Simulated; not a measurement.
CH7FGeSi, SMILES `C[SiH2][GeH2][F]` from Hartree–Fock to CCSD(T)

```xyz
11

C    -0.386   -0.852   -1.460
Si   -0.210    0.750   -0.508
Ge    0.591    0.303    1.695
F    -0.468   -0.942    2.337
H    -1.058   -1.532   -0.933
H     0.581   -1.346   -1.571
H    -0.793   -0.666   -2.456
H    -1.515    1.455   -0.390
H     0.758    1.673   -1.164
H     2.003   -0.314    1.754
H     0.498    1.470    2.695
```

Total charge 0; spin multiplicity 1. Correlated methods include outer-core shells of Ge, which these sets cover unevenly. Scalar relativity is left out up to krypton. The geometry is a stationary point of PBE0-D4/def2-TZVP. It is one conformer, not always the lowest. Frozen core, restricted reference.

```csv
basis,HF (Eh),MP2 corr.
def2-SVP,-2505.25645,-0.66431
def2-TZVPP,-2505.79940,-0.81507
def2-QZVPP,-2505.85756,-1.12382
```

(1) Estimate the CCSD correlation energy and the (T) correction in each basis where they were run (hartree).

## Answers

(1) 
```csv
basis,CCSD corr.,(T)
def2-SVP,-0.70771,-0.01699
def2-TZVPP,-0.85652,-0.02855
```

Wall times of runs on this molecule (11 atoms): PBE0-D4/def2-SVP single point, 1.3 s; CCSD(T)/def2-SVP single point, 7.5 s; PBE0-D4/def2-TZVP relaxation, 41 s; CCSD(T)/def2-TZVPP single point, 2.6 min. They ran on 4 threads of Arm Neoverse V2 (where recorded). Some hosts were shared, so the times are rough. The program was a development build.
